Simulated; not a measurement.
Values are calculated unless marked as measured or tabulated.
All-electron atom: Yb+ in [Xe] 4f14 6s1.

Code: a radial shooting solver on a logarithmic mesh with Libxc functionals. Model: non-relativistic Kohn-Sham, PBE, spin-unpolarised, spherical densities, point nucleus; relativity is left out, which matters for an element this heavy.

Energy parts (eV):
| part | energy |
|---|---|
| total | -364498.36 |
| kinetic | 364397.61 |
| electron-nucleus | -867608.39 |
| Hartree | 146320.25 |
| exchange-correlation | -7607.83 |

Orbitals (lengths in bohr, moments of r in powers of bohr):
[
 {"orbital": "1s", "occ.": "2", "eigenvalue (eV)": "-56762.04", "<r^4>": "9.899e-07", "<r^2>": "0.0006265"},
 {"orbital": "2s", "occ.": "2", "eigenvalue (eV)": "-9209.127", "<r^4>": "0.0001635", "<r^2>": "0.009864"},
 {"orbital": "2p", "occ.": "6", "eigenvalue (eV)": "-8803.045", "<r^4>": "0.0001034", "<r^2>": "0.007309"},
 {"orbital": "3s", "occ.": "2", "eigenvalue (eV)": "-2061.736", "<r^4>": "0.005840", "<r^2>": "0.06256"},
 {"orbital": "3p", "occ.": "6", "eigenvalue (eV)": "-1876.366", "<r^4>": "0.005260", "<r^2>": "0.05811"},
 {"orbital": "3d", "occ.": "10", "eigenvalue (eV)": "-1531.001", "<r^4>": "0.003653", "<r^2>": "0.04561"},
 {"orbital": "4s", "occ.": "2", "eigenvalue (eV)": "-396.8989", "<r^4>": "0.1428", "<r^2>": "0.3133"},
 {"orbital": "4p", "occ.": "6", "eigenvalue (eV)": "-321.5329", "<r^4>": "0.1611", "<r^2>": "0.3280"},
 {"orbital": "4d", "occ.": "10", "eigenvalue (eV)": "-185.4540", "<r^4>": "0.2209", "<r^2>": "0.3675"},
 {"orbital": "4f", "occ.": "14", "eigenvalue (eV)": "-13.9586", "<r^4>": "1.827", "<r^2>": "0.7478"},
 {"orbital": "5s", "occ.": "2", "eigenvalue (eV)": "-52.1096", "<r^4>": "5.850", "<r^2>": "1.969"},
 {"orbital": "5p", "occ.": "6", "eigenvalue (eV)": "-32.5276", "<r^4>": "10.61", "<r^2>": "2.578"},
 {"orbital": "6s", "occ.": "1", "eigenvalue (eV)": "-8.5354", "<r^4>": "410.1", "<r^2>": "16.49"}
]

The highest occupied level is 6s at -8.535 eV. The electron density at the nucleus is 2.45e+05 e/bohr^3. The density falls to 0.001 e/bohr^3 at r = 4.44 bohr.

Run time: the calculation behind this took 0.18 s (wall time) on one thread (processor not recorded).
